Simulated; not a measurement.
`C=C[Si](F)(F)Cl` + HCl → `F[Si](F)(Cl)Cl` + ethylene at 400 K and 1 bar (ligand exchange at the Si–C bond).

Isolated molecules relaxed with PBE0-D4/def2-TZVP; ΔE leaves out vibrations. CCSD(T)/CBS is the MP2 limit (def2-TZVPP, def2-QZVPP) plus CCSD(T) − MP2 in def2-TZVPP, frozen cores. This one scheme is used for every species. Each species was taken in one conformer, which may not be the lowest.

```json
{"species": "`C=C[Si](F)(F)Cl`", "CCSD(T)/CBS energy (Eh)": "-1026.53542", "H − E (kJ/mol)": "167.2", "S (J/(mol·K))": "390.5"}
{"species": "HCl", "CCSD(T)/CBS energy (Eh)": "-460.38127", "H − E (kJ/mol)": "29.6", "S (J/(mol·K))": "195.4"}
{"species": "`F[Si](F)(Cl)Cl`", "CCSD(T)/CBS energy (Eh)": "-1408.46553", "H − E (kJ/mol)": "52.4", "S (J/(mol·K))": "348.2"}
{"species": "`C=C`", "CCSD(T)/CBS energy (Eh)": "-78.48111", "H − E (kJ/mol)": "149.4", "S (J/(mol·K))": "232.7"}
```

H − E and S are ideal-gas, rigid-rotor, harmonic terms from PBE0-D4/def2-TZVP, for one conformer and one mirror image of each species. 1 Eh = 2625.50 kJ/mol, R = 8.31446 J/(mol·K).

Question: By hand: ΔE, ΔH, ΔS and ΔG.

Answer: ΔE = (-1408.46553) + (-78.48111) − (-1026.53542) − (-460.38127) = -0.02995 Eh = -78.6 kJ/mol. Δ(H − E) = 52.4 + 149.4 − 167.2 − 29.6 = 5.0, so ΔH = -73.6 kJ/mol. ΔS = 348.2 + 232.7 − 390.5 − 195.4 = -5.0 J/(mol·K). ΔG = -73.6 − 400 × (-5.0)/1000 = -71.6 kJ/mol.

Question: By hand: the equilibrium constant, and the temperature at which ΔG would vanish if ΔH and ΔS stayed fixed.

Answer: log₁₀ K = −ΔG/(RT ln 10) = 9.3. ΔG = 0 at ΔH/ΔS = 14720 K, far beyond where these terms or the molecules hold.

The number of gas molecules stays the same, so ΔS is small and ΔH decides. A doubt of 5 kJ/mol in ΔE shifts log₁₀ K by 0.7 here. Other conformers and mirror images would add mixing entropy, several J/(mol·K) or more a flexible species. These are equilibria of isolated gas molecules and say nothing of rates. Largest T1 diagnostic: 0.011 (customary marks: 0.02 for closed shells, 0.045 for open ones).

Wall-clock times of runs on species here (2 to 9 atoms): PBE0-D4/def2-TZVPP single point (4 runs), 0.2 to 3.5 s each on 2 to 4 threads; PBE0-D4/def2-TZVP relaxation (4 runs), 0.65 to 34 s each on 2 to 4 threads, plus one NVIDIA H100 GPU for one of the runs; CCSD(T)/def2-QZVPP single point (3 runs), 0.95 to 8 s each on 2 threads, plus one NVIDIA H100 GPU for 2 of the runs; MP2/def2-QZVPP single point, 20 s on 4 threads. The processor was AMD EPYC 7R13 (where recorded). Some hosts and some GPUs were shared, and the program was a development build.
